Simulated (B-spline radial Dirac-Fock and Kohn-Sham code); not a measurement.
# The M5 (3d5/2) hole of hassium ions: width and yield against charge

Calculated with a radial B-spline solver, using a relativistic independent-particle model: LDA orbitals of the hole state, radiative multipoles to third order, Auger rates from the Coulomb interaction with a continuum orbital, Dirac-Fock energies. Tabulated ground configurations, configuration averages; single configurations, so decays that open only by mixing (as 1s 2s² with 1s 2p² in Be-like ions) are missing and such tiny yields are far too low.

```
 ion      configuration  radiative (eV)  non-radiative (eV)   yield
  Hs  [Rn] 5f14 6d6 7s2           0.472                5.28  0.0821
 Hs⁺  [Rn] 5f14 6d5 7s2           0.472                5.28  0.0821
Hs²⁺  [Rn] 5f14 6d5 7s1           0.472                5.28  0.0821
Hs³⁺  [Rn] 5f14 6d4 7s1           0.473                5.28  0.0821
Hs⁴⁺      [Rn] 5f14 6d4           0.473                5.28  0.0821
Hs⁵⁺      [Rn] 5f14 6d3           0.473                5.28  0.0822
Hs⁶⁺      [Rn] 5f14 6d2           0.473                5.28  0.0823
Hs⁷⁺      [Rn] 5f14 6d1           0.474                5.28  0.0824
```
